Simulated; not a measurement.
A nudged elastic band was laid between two geometries of GeH4S2 (7 atoms, charge 0, multiplicity 1).

Theory: RKS B3LYP-D4/def2-SVP.

```
movable images  : 5
climbing image  : yes
spring          : 5.0 eV/Å²
optimiser       : quadratic models (default)
start path      : through a guess of the saddle point
force threshold : 0.05 eV/Å
iteration limit : 60
end points      : relaxed
```

First end point:

```xyz
7
Properties=species:S:1:pos:R:3
S -2.019 -0.088 -0.188
Ge 0.076 0.588 0.263
S 1.441 -1.044 0.985
H -1.679 -0.746 -1.320
H 0.688 1.249 -0.987
H -0.061 1.560 1.444
H 1.615 -1.586 -0.243
```

Last end point:

```xyz
7
Properties=species:S:1:pos:R:3
S -1.803 -0.614 -0.814
Ge 0.086 0.285 0.000
S 1.285 -1.441 0.791
H -2.586 0.393 -0.361
H 0.925 0.982 -1.092
H -0.304 1.285 1.108
H 2.459 -0.957 0.322
```

(1) Which bonds break or form, and what moves?

(2) Give the energies along the band, and the barrier.

(3) What is the geometry of the highest image?

(4) What are the harmonic wavenumbers there?

Answers

(1) No bond is made or broken. The dihedral H4–S1–Ge2–H5 goes from 51 to -102°.

(2) The forces met the threshold. The highest image is number 5 of 0 to 6, 0.092 eV above the first end and 0.035 eV above the last; the last end lies 0.057 eV above the first. A vibrational analysis at the climbing image gives one clearly imaginary mode, 171i cm⁻¹: a first-order saddle point.

```
image  path coordinate (Å)  energy (eV)  dihedral H4–S1–Ge2–H5 (°)
    0                 0.00        0.000                         51
    1                 0.82        0.014                         64
    2                 1.65        0.023                         52
    3                 2.47        0.048                         24
    4                 3.30        0.058                        -21
    5                 4.12        0.092                        -62
    6                 5.01        0.057                       -102
```

(3) 
```xyz
7
Properties=species:S:1:pos:R:3
S -1.917 -0.678 -0.464
Ge 0.080 0.245 -0.020
S 1.323 -1.539 0.538
H -2.497 0.510 -0.757
H 0.654 0.954 -1.267
H -0.018 1.242 1.156
H 2.435 -0.801 0.769
```

(4) 171i, 128, 148, 387, 405, 510, 595, 659, 784, 794, 892, 2105, 2105, 2661, 2665 cm⁻¹.

Run time: 4.3 min on 1 thread of Arm Neoverse V1 (shared host), peak memory 0.19 GiB.
